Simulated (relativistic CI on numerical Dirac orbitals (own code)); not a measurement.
**Cm⁵⁺: computed level list**

Computed by Dirac-Coulomb-Breit CI, KLI orbitals optimised for each configuration, model QED, valence Slater integrals scaled by 0.85 (own radial code, finite nucleus).

CI space (outside the closed core [Rn]): 5f5.

The lowest level is 5f5 6H°_5/2, with 63 % of that term; Hund's rules for 5f5 give 6H° with J = 5/2, in agreement.

```csv
No.,Configuration,Term,J,E (cm⁻¹),%,Next component (%),Landé g
1,5f5,6H°,5/2,0.0,63,27 4G°,0.435
2,5f5,6H°,7/2,4991.5,79,17 4G°,0.867
3,5f5,6H°,9/2,9307.6,85,8 4G°,1.066
4,5f5,6F°,5/2,9736.0,42,20 4F°,1.111
5,5f5,6F°,3/2,10043.8,65,20 4F°,0.952
6,5f5,6F°,1/2,10691.8,80,17 4D°,-0.512
7,5f5,6H°,11/2,12814.3,79,11 4I°,1.166
8,5f5,6F°,7/2,14168.1,64,18 4F°,1.311
9,5f5,6H°,13/2,15588.2,65,21 4I°,1.208
10,5f5,6H°,15/2,16614.9,30,25 4I°,1.132
11,5f5,6F°,9/2,18244.4,72,11 4F°,1.369
12,5f5,6F°,5/2,19721.9,39,18 2F°,0.954
13,5f5,4M°,15/2,21249.7,42,32 6H°,1.036
14,5f5,6F°,11/2,21878.8,66,22 4G°,1.364
15,5f5,4F°,3/2,22251.5,72,22 6F°,0.579
16,5f5,4I°,9/2,23553.3,64,19 2H°,0.832
17,5f5,4L°,13/2,23750.0,45,22 4K°,0.945
18,5f5,4K°,11/2,23843.7,50,20 4I°,0.926
19,5f5,4P°,5/2,25126.1,32,22 6P°,1.376
20,5f5,4G°,7/2,25646.2,45,17 6F°,1.049
21,5f5,4M°,17/2,26593.0,66,16 4L°,1.006
22,5f5,2P°,1/2,27671.8,66,18 4D°,0.427
23,5f5,6P°,3/2,29253.6,48,36 4P°,1.949
24,5f5,4G°,9/2,29951.5,50,29 4H°,1.085
25,5f5,4L°,15/2,30055.6,42,31 4K°,1.011
26,5f5,4M°,19/2,30675.5,63,16 2N°,1.062
27,5f5,4F°,5/2,31275.0,56,26 4G°,0.902
28,5f5,4H°,7/2,31596.4,41,34 2G°,0.834
29,5f5,4H°,11/2,32036.9,37,19 4I°,1.114
30,5f5,4K°,13/2,32179.1,45,26 4L°,0.947
```

Energies count from the lowest computed level; ° marks odd parity.

The mean weight of the leading LS term, summed over parents, in these 30 levels is 56 %, and that of the leading jj configuration (from the same eigenvectors) 58 %.

One configuration and one scale for all Slater integrals: terms of lower spin can come out thousands of cm⁻¹ low, and their order can be wrong.

LS names give the leading component of a level, which can be under half, so a name can repeat, a term be missing and a line seem to break the LS rules.

Cost: the run behind this took 0.42 s (wall time) on one thread (processor not recorded).
